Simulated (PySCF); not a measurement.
Compounds:
1. SMILES C=CC1=C(C)[P@@H](=O)C(C)=C1F, C8H10FOP
2. `[C@H]12[C@H](C)CC[C@H]1CCC2`, C9H16
3. SMILES N#C/C=C\N, C3H4N2
4. SMILES C1(=CCl)CC1, C4H5Cl
5. SMILES c1cc[nH]n1, C3H4N2
6. `CC(C#N)=C1C=C1`, C6H5N
7. `InChI=1S/C5H9FSi/c1-3-4-5(2)7-6/h3-4H,1,7H2,2H3/b5-4-`

Method: geometry: GFN2-xTB, σ from GIAO-PBE0/pcSseg-1, in PySCF 2.14.0 with density-fitted response routines (isolated molecule, non-relativistic Hamiltonian, equivalent nuclei averaged, single conformer).

δ = σ(ref) − σ, references computed at the same level: ¹H (σref 31.72) and ¹³C (σref 186.93) vs TMS. Shifts are as computed. Against solution values, carbons near 30 ppm lie about +3 ppm off and those near 130 ppm about +5 ppm; carbons on Cl a further +6 ppm. Of 1211 compounds with measured shifts, 218 miss one by over three times the rms of a fit or turn the order of signals round; such compounds aren't used in these exercises. Carbons bonded to Cl come out too deshielded. OH and NH positions are gas-phase values without hydrogen bonding to other molecules.

(1) Which show a ¹H signal between 3 and 4.5 ppm from a carbon-bound hydrogen?

(2) Which show a ¹³C signal between 60 and 100 ppm?

(3) Which show a ¹³C signal between 160 and 185 ppm?

(4) Which give exactly 5 ¹³C signals?

## Answers

(1) 3 (3.90: hydrogen on a β carbon of an enol-ether or enamine type C=C).

(2) 3 (68.4: β carbon of an enol-ether or enamine type C=C); 6 (66.1: fully substituted alkene carbon).

(3) 1 (173.9: fully substituted alkene carbon).

(4) 7 (δ 151.7, 145.4, 142.4, 125.9, 26.1).

Time and hardware: 7 timed runs behind this (PBE0/pcSseg-1 NMR shielding; inputs of 9 to 25 atoms) took 5.9 to 68 s of wall time each (median 28 s), on one thread of various AMD EPYC and Arm Neoverse processors (where recorded). Some hosts were shared with other jobs.
